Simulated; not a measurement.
Single points on Eu(CH2SiH3)3 (C₃H₁₅EuSi₃).

```yaml
crystal:
  periodic: [false, false, false]
  atoms:
    - {symbol: Eu, position_ang: [-0.602706, 0.000427, 0.117009]}
    - {symbol: C, position_ang: [1.769921, 0.390529, 0.800384]}
    - {symbol: Si, position_ang: [2.396920, -0.130278, -0.834937]}
    - {symbol: H, position_ang: [2.108365, 1.394684, 1.101072]}
    - {symbol: H, position_ang: [1.988749, -0.335620, 1.603908]}
    - {symbol: H, position_ang: [1.144055, -0.585615, -1.641216]}
    - {symbol: H, position_ang: [2.940354, 0.970383, -1.694996]}
    - {symbol: H, position_ang: [3.280395, -1.337054, -0.961016]}
    - {symbol: C, position_ang: [-1.066585, 2.483716, -0.087905]}
    - {symbol: Si, position_ang: [-1.256256, 2.680209, 1.727176]}
    - {symbol: H, position_ang: [-0.159825, 2.908377, -0.542719]}
    - {symbol: H, position_ang: [-1.960760, 2.656954, -0.707482]}
    - {symbol: H, position_ang: [-1.298152, 1.252868, 2.305294]}
    - {symbol: H, position_ang: [-0.120570, 3.337851, 2.435706]}
    - {symbol: H, position_ang: [-2.557989, 3.264921, 2.178400]}
    - {symbol: C, position_ang: [-0.540507, -2.531943, 0.239659]}
    - {symbol: Si, position_ang: [-1.180221, -2.727040, -1.469684]}
    - {symbol: H, position_ang: [0.515434, -2.792441, 0.407364]}
    - {symbol: H, position_ang: [-1.180341, -2.905348, 1.054624]}
    - {symbol: H, position_ang: [-1.470918, -1.301008, -1.980913]}
    - {symbol: H, position_ang: [-0.236950, -3.293445, -2.478670]}
    - {symbol: H, position_ang: [-2.512424, -3.401116, -1.571068]}
basis:
  gaussian: {orbitals: def2-TZVP, initial_orbitals: start.molden}
magnetization: {spin_polarized: true, initial_magnetization: 6}
hamiltonian: {xc: pbe0, dispersion: d4}
scf: {omitted_lower_state_checks: [starts]}
output: {forces: true, orbitals: {seedname: orbitals}}
```

The file start.molden holds the orbitals of an earlier run on this structure, at another level or in another basis.

```sh
$ dft run in.yaml --threads 4 --pin off --events-out ev --progress --plain --max-ram 6963MiB
```

Output, abridged:

```
Functional definition: PBE0
basis functions trapped inside cores are left out: 1
2976 factors; their error is unknown
the host lacks memory for fits, so the integrals are decomposed
2747 factors; integrals over basis functions are off by at most 1.3e-3 eV
mean field evaluation 1: about -46300.9509 eV, gradient 9.5e1 eV
mean field evaluation 2: about -46304.6080 eV, gradient 4.0e0 eV
mean field evaluation 4: about -46304.7842 eV, gradient 3.4e-1 eV
mean field evaluation 8: about -46304.7852 eV, gradient 7.5e-5 eV
mean field -46304.78522601 eV, -1701.6694705450 hartree, gradient 1.1e-5 eV, S^2 12.587269; 0 other end points of the search recorded, 0 dependent functions left out
reference -46304.78528502 eV, -1701.6694727138 hartree; 58, 52 occupied and 328, 334 virtual orbitals, 2747 factors
Total energy: -46305.31398158 eV, -1701.6889019539 hartree
Atom 0 at    -0.602706     0.000427     0.117009 Å, force     0.158113     0.018914    -0.002478 eV/Å
Atom 1 at     1.769921     0.390529     0.800384 Å, force     0.131506    -0.013709     0.069795 eV/Å
Atom 2 at     2.396920    -0.130278    -0.834937 Å, force    -0.039538     0.032545     0.034269 eV/Å
Atom 3 at     2.108365     1.394684     1.101072 Å, force    -0.101546    -0.312558    -0.092222 eV/Å
Atom 4 at     1.988749    -0.335620     1.603908 Å, force    -0.043668     0.217682    -0.226261 eV/Å
Atom 5 at     1.144055    -0.585615    -1.641216 Å, force     0.072162     0.049002     0.085920 eV/Å
Atom 6 at     2.940354     0.970383    -1.694996 Å, force    -0.060114    -0.120464     0.100076 eV/Å
Atom 7 at     3.280395    -1.337054    -0.961016 Å, force    -0.108154     0.136264     0.026109 eV/Å
Atom 8 at    -1.066585     2.483716    -0.087905 Å, force     0.001750     0.084147    -0.052666 eV/Å
Atom 9 at    -1.256256     2.680209     1.727176 Å, force    -0.015868     0.004648    -0.127972 eV/Å
Atom 10 at    -0.159825     2.908377    -0.542719 Å, force    -0.275761    -0.103288     0.131305 eV/Å
Atom 11 at    -1.960760     2.656954    -0.707482 Å, force     0.258066    -0.025298     0.186999 eV/Å
Atom 12 at    -1.298152     1.252868     2.305294 Å, force     0.016009     0.088058    -0.059693 eV/Å
Atom 13 at    -0.120570     3.337851     2.435706 Å, force    -0.104904    -0.068311    -0.066335 eV/Å
Atom 14 at    -2.557989     3.264921     2.178400 Å, force     0.121226    -0.062914    -0.040035 eV/Å
Atom 15 at    -0.540507    -2.531943     0.239659 Å, force     0.022111    -0.118520     0.053230 eV/Å
Atom 16 at    -1.180221    -2.727040    -1.469684 Å, force     0.023715     0.012214     0.103897 eV/Å
Atom 17 at     0.515434    -2.792441     0.407364 Å, force    -0.315878     0.062556    -0.046435 eV/Å
Atom 18 at    -1.180341    -2.905348     1.054624 Å, force     0.186443     0.088712    -0.248619 eV/Å
Atom 19 at    -1.470918    -1.301008    -1.980913 Å, force     0.039979    -0.101960     0.059111 eV/Å
Atom 20 at    -0.236950    -3.293445    -2.478670 Å, force    -0.091347     0.061758     0.099994 eV/Å
Atom 21 at    -2.512424    -3.401116    -1.571068 Å, force     0.125697     0.070523     0.012014 eV/Å
Dipole moment:    -0.620477    -0.031850     0.060022 e Å
Checks for a lower state left out: starts
```

It took 51 s on 4 threads of Arm Neoverse V2 on a shared host, peak host memory 2.5 GiB.

Geometry: PBE0-D4/def2-SVP.

In the def2 sets Eu takes a core potential; there is no spin–orbit coupling. With an open 4f shell the SCF may have ended on a state above the lowest. The charge 0 septet is spin-contaminated (final ⟨S²⟩ up to 12.59, 12.00 for a pure state). No other spin state of charge 0 was run. The geometry of the septet was relaxed on an unsound state (⟨S²⟩ 12.62, where a pure state has 12.00).
